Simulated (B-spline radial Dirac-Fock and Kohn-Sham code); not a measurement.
# Atomic SCF run for Cf³⁺

ΔSCF core binding energies without Breit or QED terms, calculated with a radial atomic solver. Keys: rel is the Hamiltonian (dirac, or spin-free x2c and nr, where L3 and M5 stand for the whole 2p and 3d shells), method is hf or an exchange,correlation pair (spin-unpolarised, also for the hole states), nuc the nuclear model, radius_factor scales its radius, rmax is the box in bohr, h the logarithmic mesh step, order the B-spline order, points the quadrature points per cell, c_factor scales the speed of light, and damp, ndamp, maxit and tol steer the iteration. The run stops when the commutator error falls below 10·tol·max(1, Z/10), or the numerical noise floor, and the energy has settled to about 1e-8 Ha; the virial ratio is −V/T.

Input (task.json):

```json
{"items": [{"Z": 98, "q": 3, "cfg": [[1, 0, 2], [2, 0, 2], [2, 1, 6], [3, 0, 2], [3, 1, 6], [3, 2, 10], [4, 0, 2], [4, 1, 6], [4, 2, 10], [4, 3, 14], [5, 0, 2], [5, 1, 6], [5, 2, 10], [5, 3, 9], [6, 0, 2], [6, 1, 6]], "A": 251, "rrms": 5.8435, "do": "settings", "holes": ["K", "L3", "M5"],
  "settings": [{"rel": "dirac", "method": "hf", "nuc": "fermi", "radius_factor": 1.0, "rmax": 45.0, "h": 1.3, "order": 8, "points": 10, "c_factor": 1.0, "maxit": 63, "damp": 0.5, "ndamp": 3, "tol": 1e-08}]}]}
```

Command: `python xray2_run.py task.json out`

Ground-state iterations:

```
iter   energy (Ha)        error
   1   -29355.36011409  1.40e+01
   2   -29659.86076549  6.41e+00
   3   -29677.44855392  2.10e+00
   4   -29679.43321823  7.43e-01
   5   -29679.75957046  2.17e-01
   6   -29679.77666267  9.38e-03
   7   -29679.77677180  4.02e-04
   8   -29679.77677499  6.39e-05
   9   -29679.77677506  1.53e-06
  10   -29679.77677506  7.62e-08
```

The ground state converged in 10 iterations, with total energy -29679.77678 Ha, virial ratio 1.94430 and highest orbital energy -45.61 eV. ΔSCF binding energies: K (1s) 131551.5 eV, L3 (2p3/2) 20874.2 eV, M5 (3d5/2) 4955.9 eV.

**Question.** One setting is unsound. Which, and why?

**Answer.** h is too large to resolve the orbitals. With the default settings (Dirac Hartree-Fock): The ground state converged in 11 iterations, with total energy -33057.97523 Ha, virial ratio 1.78840 and highest orbital energy -39.40 eV. ΔSCF binding energies: K (1s) 135893.4 eV, L3 (2p3/2) 20014.5 eV, M5 (3d5/2) 4293.5 eV.
